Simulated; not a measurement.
`[F][Sn]([F])([F])[GeH3]` + `CNC` → `C[N](C)[Sn]([F])([F])[F]` + GeH₄ at 298.15 K and 1 bar (cleavage of the Sn–Ge bond).

Gas-phase electronic energies from the program, PBE0-D4/def2-TZVP geometries. CBS: MP2 limit from def2 TZ/QZ plus the TZ coupled-cluster correction, frozen cores. Elements past krypton have def2 core potentials. For Ge, Sn outer-core shells are correlated without core-valence functions, which leaves a few kJ/mol of doubt a bond. Scalar relativity is left out up to krypton. Each species was taken in one conformer, which may not be the lowest.

```csv
species,CCSD(T)/CBS energy (Eh),H − E (kJ/mol),S (J/(mol·K))
`[F][Sn]([F])([F])[GeH3]`,-2591.43115,102.5,397.3
`CNC`,-135.00321,256.9,271.4
`C[N](C)[Sn]([F])([F])[F]`,-647.91583,260.1,428.2
GeH₄,-2078.49493,88.5,217.3
```

H − E and S are ideal-gas, rigid-rotor, harmonic terms from PBE0-D4/def2-TZVP, for one conformer and one mirror image of each species. 1 Eh = 2625.50 kJ/mol, R = 8.31446 J/(mol·K).

**Question.** By hand: ΔE, ΔH, ΔS and ΔG.

**Answer.** ΔE = (-647.91583) + (-2078.49493) − (-2591.43115) − (-135.00321) = 0.02360 Eh = 62.0 kJ/mol. Δ(H − E) = 260.1 + 88.5 − 102.5 − 256.9 = -10.8, so ΔH = 51.2 kJ/mol. ΔS = 428.2 + 217.3 − 397.3 − 271.4 = -23.2 J/(mol·K). ΔG = 51.2 − 298.15 × (-23.2)/1000 = 58.1 kJ/mol.

**Question.** By hand: the equilibrium constant, and the temperature at which ΔG would vanish if ΔH and ΔS stayed fixed.

**Answer.** log₁₀ K = −ΔG/(RT ln 10) = -10.2. ΔH and −TΔS have one sign here, so there is no such temperature.

ΔH outweighs TΔS. A doubt of 5 kJ/mol in ΔE shifts log₁₀ K by 0.9 here. Other conformers and mirror images would add mixing entropy, several J/(mol·K) or more a flexible species. Modes under 60 cm⁻¹, often nearly free rotors, make the harmonic entropy too high. These are equilibria of isolated gas molecules and say nothing of rates. Largest T1 diagnostic: 0.014 (customary marks: 0.02 for closed shells, 0.045 for open ones).

Wall-clock times of runs on species here (5 to 13 atoms): PBE0-D4/def2-TZVP relaxation (4 runs), 2.5 to 23 s each on 2 to 4 threads, plus one NVIDIA H100 GPU for one of the runs; PBE0-D4/def2-TZVP vibrational analysis (4 runs), 17 s to 1.9 min each on 2 to 4 threads, plus one NVIDIA H100 GPU for one of the runs. The processor was AMD EPYC 7R13 (where recorded). Some hosts and some GPUs were shared, so the times are rough. The program was a development build.
